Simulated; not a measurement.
`CC(F)[SiH2]N` + `BO` → `BO[SiH2]N` + `CCF`  (ligand exchange at the Si–C bond)

Program: an electronic-structure code. Geometries: PBE0-D4/def2-TZVP. ΔE: electronic, gas phase. CCSD(T)/CBS adds triple-zeta CCSD(T) − MP2 to the extrapolated MP2 energy (def2 sets, frozen cores). This one scheme is used for every species. Each species was taken in one conformer, which may not be the lowest.

```
       species  CCSD(T)/CBS(def2) energy (Eh)
`CC(F)[SiH2]N`                     -524.51579
          `BO`                     -101.80414
   `BO[SiH2]N`                     -447.46661
         `CCF`                     -178.90141
```

(1) Work out ΔE.

Largest T1 diagnostic among the species: 0.014.

## Answers

(1) ΔE = (-447.46661) + (-178.90141) − (-524.51579) − (-101.80414) = -0.04809 Eh = -30.2 kcal/mol.

In def2-TZVPP, CCSD(T) changes the Hartree–Fock value by +5.7 kcal/mol (the triples alone add +0.8 kcal/mol) and MP2 changes it by +5.0 kcal/mol. The D4 term adds +1.1 kcal/mol with B3LYP and +0.6 kcal/mol with PBE0; it sums over pairs of atoms, weighted by their polarisabilities, and B3LYP, whose exchange is more repulsive, gets the larger term. From PBE to PBE0 (25 % exact exchange), in def2-TZVPP and without D4, ΔE moves by −1.7 kcal/mol.

B3LYP here is the variant with VWN-RPA as its local correlation; programs differ in this.

Wall-clock times of runs on species here (5 to 13 atoms): PBE0-D4/def2-TZVPP single point (4 runs), 0.65 to 3.5 s each; CCSD(T)/def2-TZVPP single point (4 runs), 2.5 s to 4.6 min each. They ran on 2 to 4 threads of Arm Neoverse V1 or Arm Neoverse V2 (where recorded). Some hosts were shared, and the program was a development build.
